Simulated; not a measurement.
All-electron atom: neutral roentgenium in [Rn] 5f14 6d8 7s1 7p2 (a chosen configuration; the ground configuration is not known). All-electron calculation, Dirac Kohn-Sham, exchange-only PBE, spin-unpolarised, spherical densities, finite nucleus; open shells fill j = l - 1/2 first; Fermi nuclear charge, rms radius 6.05 fm (estimated from 0.836 A^(1/3) + 0.57 fm). Program: a radial shooting solver on a logarithmic mesh with Libxc functionals.

Normalised radial functions P(r) = r R(r) (large component), r in bohr:

| r | 7s1/2 | 7p1/2 | 7p3/2 |
|---|---|---|---|
| 0.0007464 | 0.0446 | 0.0093 | 0.0004 |
| 0.001045 | 0.0520 | 0.0120 | 0.0006 |
| 0.001462 | 0.0593 | 0.0154 | 0.0012 |
| 0.002045 | 0.0654 | 0.0199 | 0.0021 |
| 0.002862 | 0.0685 | 0.0258 | 0.0037 |
| 0.004005 | 0.0660 | 0.0335 | 0.0063 |
| 0.005604 | 0.0545 | 0.0432 | 0.0106 |
| 0.007842 | 0.0305 | 0.0544 | 0.0172 |
| 0.01097 | -0.0071 | 0.0652 | 0.0261 |
| 0.01536 | -0.0531 | 0.0707 | 0.0365 |
| 0.02149 | -0.0904 | 0.0624 | 0.0442 |
| 0.03007 | -0.0893 | 0.0301 | 0.0412 |
| 0.04208 | -0.0240 | -0.0276 | 0.0180 |
| 0.05888 | 0.0839 | -0.0849 | -0.0245 |
| 0.0824 | 0.1324 | -0.0835 | -0.0588 |
| 0.1144 | 0.0211 | 0.0117 | -0.0382 |
| 0.1601 | -0.1603 | 0.1227 | 0.0418 |
| 0.224 | -0.1092 | 0.0697 | 0.0799 |
| 0.3134 | 0.1798 | -0.1296 | -0.0153 |
| 0.4386 | 0.1890 | -0.1468 | -0.1157 |
| 0.6137 | -0.2158 | 0.1275 | -0.0217 |
| 0.8588 | -0.3478 | 0.2783 | 0.1580 |
| 1.202 | 0.1172 | 0.0207 | 0.1491 |
| 1.682 | 0.6371 | -0.3937 | -0.0781 |
| 2.353 | 0.7219 | -0.6082 | -0.3313 |
| 3.293 | 0.4642 | -0.5483 | -0.4589 |
| 4.608 | 0.1865 | -0.3507 | -0.4426 |
| 6.448 | 0.0447 | -0.1621 | -0.3308 |
| 9.023 | 0.0054 | -0.0488 | -0.1802 |
| 12.63 | 0.0002 | -0.0081 | -0.0646 |
| 17.67 | 0.0000 | -0.0006 | -0.0143 |

7s1/2: eigenvalue -10.218 eV, 6 radial nodes at r = 0.0104, 0.0455, 0.119, 0.256, 0.521, 1.13 bohr, <r> = 2.46 bohr, 90 % of the charge inside 3.61 bohr. 7p1/2: eigenvalue -3.495 eV, 5 radial nodes at r = 0.0363, 0.111, 0.253, 0.535, 1.22 bohr, <r> = 3.27 bohr, 90 % of the charge inside 5.05 bohr. 7p3/2 (empty): eigenvalue -1.170 eV, 5 radial nodes at r = 0.0491, 0.136, 0.302, 0.638, 1.53 bohr, <r> = 5.06 bohr, 90 % of the charge inside 8.03 bohr.

Time and hardware: the calculation behind this took 0.21 s on one thread (processor not recorded).
